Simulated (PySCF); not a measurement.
In(H)2(OH)(NH3) (H6InNO), SMILES N.[InH2][OH] (of its parts, which are bonded in the computed structure), neutral, multiplicity 1.

Geometry: PBE0-D3(BJ)/def2-SVP. The def2 effective core potentials stand for the cores of In; spin–orbit coupling is left out.

These are TDA-LC-ωPBE/def2-SVPD in PySCF values and carry that method's errors.

Vertical excitations. 

```csv
state,energy (eV),λ (nm),f,main pairs
S1,6.44,193,0.026,HOMO→LUMO+1 79 %
S2,6.90,180,0.016,"HOMO→LUMO 32 %, HOMO−1→LUMO+1 15 %, HOMO→LUMO+2 15 %, HOMO−2→LUMO+1 14 %"
S3,7.33,169,0.137,"HOMO−1→LUMO+1 44 %, HOMO−1→LUMO+2 11 %, HOMO−1→LUMO 9 %, HOMO−2→LUMO+1 9 %"
S4,7.61,163,0.067,"HOMO−2→LUMO+1 52 %, HOMO→LUMO 21 %, HOMO→LUMO+3 12 %"
S5,7.80,159,0.094,"HOMO→LUMO+2 24 %, HOMO−1→LUMO 21 %, HOMO−1→LUMO+2 15 %, HOMO−1→LUMO+1 10 %"
S6,7.87,157,0.146,"HOMO→LUMO+2 29 %, HOMO−1→LUMO 21 %, HOMO−1→LUMO+1 14 %, HOMO→LUMO 7 %"
S7,8.11,153,0.264,"HOMO−2→LUMO 33 %, HOMO→LUMO+3 24 %, HOMO−2→LUMO+2 17 %"
S8,8.53,145,0.105,"HOMO→LUMO+3 26 %, HOMO−3→LUMO 17 %, HOMO−2→LUMO 13 %, HOMO→LUMO 7 %"
S9,8.61,144,0.067,"HOMO−3→LUMO 23 %, HOMO→LUMO+3 17 %, HOMO−1→LUMO 11 %, HOMO−1→LUMO+2 10 %"
S10,8.67,143,0.260,"HOMO−1→LUMO+3 28 %, HOMO−1→LUMO+2 17 %, HOMO−1→LUMO 9 %, HOMO−3→LUMO 6 %"
T1,5.91,210,0,HOMO→LUMO+1 67 %
T2,6.37,195,0,"HOMO−1→LUMO+1 34 %, HOMO→LUMO 14 %, HOMO−2→LUMO+1 11 %, HOMO→LUMO+2 9 %"
T3,6.53,190,0,"HOMO−1→LUMO+1 30 %, HOMO−2→LUMO+1 20 %, HOMO→LUMO 10 %, HOMO→LUMO+2 9 %"
T4,6.56,189,0,"HOMO→LUMO+3 41 %, HOMO−2→LUMO+3 16 %, HOMO→LUMO+1 11 %, HOMO→LUMO+9 10 %"
```
Triplets are in the Tamm–Dancoff approximation.
